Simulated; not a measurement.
Born–Oppenheimer molecular dynamics of ClH5OSi2 (9 atoms, charge 0, multiplicity 1). It starts from a relaxed structure.

Computed with an electronic-structure code, RKS PBE0/STO-3G.

```json
{"ensemble": "NVE (velocity Verlet)", "time step": "0.5 fs", "steps asked": "250", "starting velocities drawn for": "500 K", "seed": "119584"}
```

Frames 0.5 fs apart, positions in Å, forces in eV/Å.

Velocities at 75 fs (Å/ps):

```
Si 0.83 -5.21 -1.90
Cl 0.04 0.76 0.53
H -2.28 20.79 11.29
O -0.96 3.31 0.75
Si -1.86 1.90 -1.01
H 5.59 -2.93 -0.01
H 5.57 1.21 27.71
H 12.60 -22.78 -6.57
H 21.12 16.58 18.06
```

```xyz
9
Properties=species:S:1:pos:R:3:forces:R:3 time_fs=75 energy_less_start_eV=0.218 T=260
Si 0.056 -0.008 -0.142 1.22 -0.10 -1.19
Cl -0.615 -0.447 1.720 -0.88 -0.68 2.11
H 1.489 0.198 0.111 -0.53 0.16 -0.61
O -0.702 1.377 -0.651 0.13 0.07 -0.46
Si -2.396 1.416 -0.850 0.30 0.36 0.13
H -3.052 0.701 0.215 -0.17 -0.11 0.04
H -2.668 2.827 -0.753 -0.27 0.05 -0.08
H -2.837 0.908 -2.134 0.14 -0.06 0.04
H -0.193 -1.204 -0.947 0.06 0.30 0.03
9
Properties=species:S:1:pos:R:3:forces:R:3 time_fs=75.5 energy_less_start_eV=0.218 T=260
Si 0.057 -0.011 -0.143 1.26 0.38 -0.94
Cl -0.615 -0.447 1.721 -0.88 -0.69 2.09
H 1.487 0.208 0.115 -0.54 0.12 -0.63
O -0.703 1.379 -0.651 0.18 -0.03 -0.44
Si -2.397 1.417 -0.850 0.33 0.27 0.09
H -3.050 0.700 0.216 -0.19 -0.11 0.03
H -2.665 2.828 -0.740 -0.30 0.04 -0.14
H -2.831 0.897 -2.137 0.14 0.03 0.13
H -0.182 -1.195 -0.938 -0.01 -0.03 -0.20
9
Properties=species:S:1:pos:R:3:forces:R:3 time_fs=76 energy_less_start_eV=0.225 T=252
Si 0.057 -0.013 -0.144 1.27 0.88 -0.69
Cl -0.615 -0.447 1.721 -0.87 -0.69 2.06
H 1.484 0.219 0.119 -0.52 0.09 -0.64
O -0.703 1.380 -0.650 0.22 -0.12 -0.41
Si -2.397 1.418 -0.851 0.34 0.18 0.07
H -3.047 0.698 0.216 -0.19 -0.11 0.02
H -2.664 2.829 -0.726 -0.32 0.03 -0.19
H -2.824 0.885 -2.140 0.14 0.12 0.22
H -0.172 -1.187 -0.929 -0.08 -0.37 -0.44
9
Properties=species:S:1:pos:R:3:forces:R:3 time_fs=76.5 energy_less_start_eV=0.238 T=238
Si 0.058 -0.016 -0.145 1.24 1.35 -0.45
Cl -0.615 -0.447 1.722 -0.86 -0.69 2.02
H 1.479 0.230 0.121 -0.46 0.06 -0.63
O -0.704 1.382 -0.650 0.26 -0.22 -0.39
Si -2.398 1.419 -0.851 0.36 0.09 0.07
H -3.046 0.696 0.216 -0.19 -0.10 0.00
H -2.663 2.830 -0.713 -0.33 0.02 -0.24
H -2.817 0.874 -2.143 0.14 0.20 0.29
H -0.161 -1.179 -0.922 -0.15 -0.71 -0.66
9
Properties=species:S:1:pos:R:3:forces:R:3 time_fs=77 energy_less_start_eV=0.254 T=220
Si 0.059 -0.018 -0.146 1.17 1.77 -0.24
Cl -0.615 -0.446 1.723 -0.85 -0.70 1.98
H 1.474 0.241 0.121 -0.38 0.04 -0.62
O -0.704 1.383 -0.650 0.30 -0.30 -0.37
Si -2.399 1.420 -0.852 0.37 0.01 0.09
H -3.044 0.693 0.216 -0.18 -0.09 -0.03
H -2.662 2.830 -0.701 -0.35 0.00 -0.29
H -2.810 0.864 -2.144 0.12 0.27 0.35
H -0.151 -1.173 -0.916 -0.20 -1.00 -0.86
9
Properties=species:S:1:pos:R:3:forces:R:3 time_fs=77.5 energy_less_start_eV=0.269 T=204
Si 0.059 -0.020 -0.147 1.05 2.11 -0.08
Cl -0.615 -0.446 1.724 -0.83 -0.70 1.93
H 1.468 0.253 0.120 -0.27 0.02 -0.60
O -0.704 1.385 -0.650 0.33 -0.39 -0.35
Si -2.400 1.421 -0.852 0.38 -0.06 0.12
H -3.044 0.691 0.216 -0.17 -0.07 -0.06
H -2.663 2.831 -0.689 -0.35 -0.03 -0.34
H -2.802 0.854 -2.145 0.11 0.34 0.38
H -0.141 -1.169 -0.912 -0.24 -1.23 -1.01
9
Properties=species:S:1:pos:R:3:forces:R:3 time_fs=78 energy_less_start_eV=0.279 T=193
Si 0.060 -0.022 -0.148 0.89 2.34 0.01
Cl -0.616 -0.446 1.725 -0.81 -0.69 1.87
H 1.461 0.264 0.117 -0.13 0.01 -0.56
O -0.705 1.387 -0.650 0.36 -0.46 -0.32
Si -2.401 1.422 -0.853 0.39 -0.12 0.18
H -3.043 0.688 0.216 -0.16 -0.05 -0.10
H -2.664 2.832 -0.678 -0.36 -0.05 -0.38
H -2.794 0.844 -2.145 0.08 0.39 0.39
H -0.133 -1.169 -0.910 -0.26 -1.36 -1.09
9
Properties=species:S:1:pos:R:3:forces:R:3 time_fs=78.5 energy_less_start_eV=0.282 T=190
Si 0.061 -0.024 -0.150 0.69 2.44 0.02
Cl -0.616 -0.446 1.726 -0.78 -0.69 1.80
H 1.454 0.276 0.114 0.01 0.01 -0.53
O -0.705 1.388 -0.650 0.38 -0.53 -0.30
Si -2.401 1.423 -0.853 0.40 -0.17 0.26
H -3.043 0.685 0.216 -0.14 -0.03 -0.13
H -2.667 2.833 -0.668 -0.36 -0.08 -0.42
H -2.786 0.836 -2.144 0.05 0.42 0.38
H -0.124 -1.171 -0.912 -0.26 -1.37 -1.09
9
Properties=species:S:1:pos:R:3:forces:R:3 time_fs=79 energy_less_start_eV=0.277 T=195
Si 0.063 -0.026 -0.151 0.48 2.42 -0.04
Cl -0.616 -0.446 1.727 -0.75 -0.68 1.73
H 1.446 0.287 0.108 0.17 0.00 -0.48
O -0.705 1.389 -0.650 0.39 -0.59 -0.28
Si -2.402 1.424 -0.853 0.42 -0.21 0.36
H -3.044 0.682 0.215 -0.13 -0.01 -0.16
H -2.670 2.833 -0.659 -0.35 -0.11 -0.45
H -2.777 0.829 -2.142 0.02 0.45 0.35
H -0.116 -1.177 -0.915 -0.24 -1.27 -1.02
9
Properties=species:S:1:pos:R:3:forces:R:3 time_fs=79.5 energy_less_start_eV=0.267 T=206
Si 0.064 -0.027 -0.152 0.25 2.28 -0.17
Cl -0.617 -0.446 1.728 -0.71 -0.67 1.66
H 1.439 0.298 0.102 0.32 0.00 -0.44
O -0.705 1.391 -0.650 0.40 -0.65 -0.26
Si -2.403 1.425 -0.854 0.43 -0.24 0.46
H -3.044 0.679 0.214 -0.11 0.01 -0.19
H -2.674 2.834 -0.651 -0.34 -0.13 -0.49
H -2.769 0.823 -2.139 -0.02 0.46 0.29
H -0.109 -1.186 -0.922 -0.21 -1.06 -0.87
9
Properties=species:S:1:pos:R:3:forces:R:3 time_fs=80 energy_less_start_eV=0.254 T=220
Si 0.065 -0.028 -0.153 0.03 2.05 -0.35
Cl -0.617 -0.446 1.730 -0.68 -0.66 1.58
H 1.433 0.310 0.095 0.46 0.00 -0.39
O -0.705 1.392 -0.650 0.40 -0.69 -0.24
Si -2.404 1.426 -0.854 0.46 -0.27 0.58
H -3.045 0.676 0.213 -0.09 0.03 -0.21
H -2.679 2.834 -0.645 -0.34 -0.14 -0.51
H -2.760 0.818 -2.136 -0.07 0.46 0.21
H -0.102 -1.197 -0.930 -0.17 -0.78 -0.67
9
Properties=species:S:1:pos:R:3:forces:R:3 time_fs=80.5 energy_less_start_eV=0.244 T=231
Si 0.066 -0.029 -0.155 -0.17 1.77 -0.55
Cl -0.618 -0.446 1.732 -0.63 -0.65 1.49
H 1.428 0.321 0.086 0.57 0.00 -0.34
O -0.705 1.393 -0.650 0.39 -0.73 -0.22
Si -2.404 1.427 -0.855 0.48 -0.28 0.69
H -3.046 0.673 0.211 -0.08 0.05 -0.23
H -2.685 2.833 -0.639 -0.32 -0.15 -0.53
H -2.752 0.814 -2.132 -0.11 0.44 0.12
H -0.096 -1.210 -0.940 -0.13 -0.45 -0.44
```

Of the whole run (125 fs, mean temperature of the second half 241 K): The conserved energy stayed within 0.16 meV per atom of its start (net change 0.076 meV per atom), so the integration is sound. Over the second half the temperature averaged 0.48 of the 500 K drawn at the start: a run that starts near a minimum puts about half its kinetic energy into the potential. A run of 0.12 ps of so small a system gives no equilibrium averages. Limits of this set-up: minimal basis.

Run time: 7 min on 1 thread of Intel(R) Xeon(R) Platinum 8488C (Sapphire Rapids), on a shared host, peak memory 0.12 GiB.
